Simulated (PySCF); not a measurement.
SMILES OCC[OH2+] (charge +1) (PBE0/def2-SVP optimised geometry):

```
11

O     -0.446    -0.674    -1.743
C      0.598    -0.648    -0.772
C      0.291     0.631     0.000
O     -1.176     0.631     0.000
H     -0.594    -1.551    -2.124
H      0.548    -1.532    -0.118
H      1.591    -0.591    -1.241
H      0.645     0.617     1.037
H      0.639     1.532    -0.524
H     -1.317     0.063    -0.903
H     -1.591     1.511     0.000
```

Level of theory: PBE0/def2-TZVP run with PySCF.

Problem. What are the frontier orbital energies?

Solution. HOMO-2 -16.56 eV, HOMO-1 -15.79 eV, HOMO -14.50 eV, LUMO -4.99 eV, LUMO+1 -3.66 eV.

On the same geometry PBE/def2-TZVP (PySCF) gives HOMO-2 -14.97 eV, HOMO-1 -14.13 eV, HOMO -12.85 eV, LUMO -6.04 eV, LUMO+1 -4.65 eV.

Meta-Löwdin charges at PBE0/def2-TZVP: O1 -0.47, C2 -0.02, C3 -0.01, O4 -0.34, H5 0.39, H6 0.14, H7 0.16, H8 0.18, H9 0.16, H10 0.39, H11 0.42.
